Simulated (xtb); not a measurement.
xtb input (GFN2-xTB):

```bash
xtb mol.xyz --gfn 2 --sp --chrg -1 --uhf 1
```
mol.xyz:
```
3

Se    -0.00497822    -0.00918719     0.17570820
Cl     1.57845378     1.84451912    -0.03516462
Cl    -1.56849733    -1.82614473    -0.31625177
```

End of the output:

```
         :::::::::::::::::::::::::::::::::::::::::::::::::::::
         ::                     SUMMARY                     ::
         :::::::::::::::::::::::::::::::::::::::::::::::::::::
         :: total energy             -12.558077046832 Eh    ::
         :: gradient norm              0.017952301672 Eh/a0 ::
         :: HOMO-LUMO gap              3.029054732397 eV    ::
         ::.................................................::
         :: SCC energy               -12.558275626492 Eh    ::
         :: -> isotropic ES            0.104582229394 Eh    ::
         :: -> anisotropic ES         -0.002695230680 Eh    ::
         :: -> anisotropic XC         -0.001864272380 Eh    ::
         :: -> dispersion             -0.002251913030 Eh    ::
         :: repulsion energy           0.000198579660 Eh    ::
         :: add. restraining           0.000000000000 Eh    ::
         :: total charge              -1.000000000000 e     ::
         :::::::::::::::::::::::::::::::::::::::::::::::::::::

           -------------------------------------------------
          |                Property Printout                |
           -------------------------------------------------

    * Orbital Energies and Occupations

         #    Occupation            Energy/Eh            Energy/eV
      -------------------------------------------------------------
         1        2.0000           -0.8841100             -24.0579
         2        2.0000           -0.8826560             -24.0183
         3        2.0000           -0.5837645             -15.8850
         4        2.0000           -0.2992503              -8.1430
         5        2.0000           -0.2638516              -7.1798
         6        2.0000           -0.2619345              -7.1276
         7        2.0000           -0.2570890              -6.9957
         8        2.0000           -0.2568540              -6.9894
         9        2.0000           -0.2464951              -6.7075
        10        1.7335           -0.2145898              -5.8393
        11        1.2665           -0.2126663              -5.7869 (HOMO)
Note: The following floating-point exceptions are signalling: IEEE_UNDERFLOW_FLAG IEEE_DENORMAL
normal termination of xtb
        12                         -0.1013506              -2.7579 (LUMO)
        13                          0.1256313               3.4186
        14                          0.1257041               3.4206
        15                          0.1989897               5.4148
        16                          0.2041449               5.5551
        17                          0.2113361               5.7507
        18                          0.2113366               5.7508
        19                          0.2114507               5.7539
        20                          0.2114513               5.7539
        21                          0.2139156               5.8209
        22                          0.2142183               5.8292
       ...                                ...                  ...
        27                          0.7864232              21.3997
      -------------------------------------------------------------
                  HL-Gap            0.1113157 Eh            3.0291 eV
             Fermi-level           -0.1853182 Eh           -5.0428 eV

     #   Z          covCN         q      C6AA      α(0)
     1  34 Se       1.612    -0.183   241.255    27.076
     2  17 Cl       0.806    -0.409   112.375    16.217
     3  17 Cl       0.806    -0.409   112.375    16.217

 Mol. C6AA /au·bohr⁶  :       1344.852176
 Mol. C8AA /au·bohr⁸  :      71559.692343
 Mol. α(0) /au        :         59.509134

Wiberg/Mayer (AO) data.
largest (>0.10) Wiberg bond orders for each atom

 ---------------------------------------------------------------------------
     #   Z sym  total        # sym  WBO       # sym  WBO       # sym  WBO
 ---------------------------------------------------------------------------
     1  34 Se   1.594 --     3 Cl   0.797     2 Cl   0.797
     2  17 Cl   0.890 --     1 Se   0.797
     3  17 Cl   0.890 --     1 Se   0.797
 ---------------------------------------------------------------------------

Topologies differ in total number of bonds
Writing topology from bond orders to xtbtopo.mol

molecular dipole:
                 x           y           z       tot (Debye)
 q only:       -0.006      -0.011       0.211
   full:       -0.007      -0.014       0.261       0.663
molecular quadrupole (traceless):
                xx          xy          yy          xz          yz          zz
 q only:       -2.227     -12.644      -6.135      -0.964      -1.121       8.361
  q+dip:       -2.752     -15.548      -7.559      -1.186      -1.380      10.311
   full:       -2.974     -15.203      -7.672      -1.184      -1.394      10.646

           -------------------------------------------------
          | TOTAL ENERGY              -12.558077046832 Eh   |
          | GRADIENT NORM               0.017952301672 Eh/α |
          | HOMO-LUMO GAP               3.029054732397 eV   |
           -------------------------------------------------

------------------------------------------------------------------------
------------------------------------------------------------------------
 total:
 SCF:
```
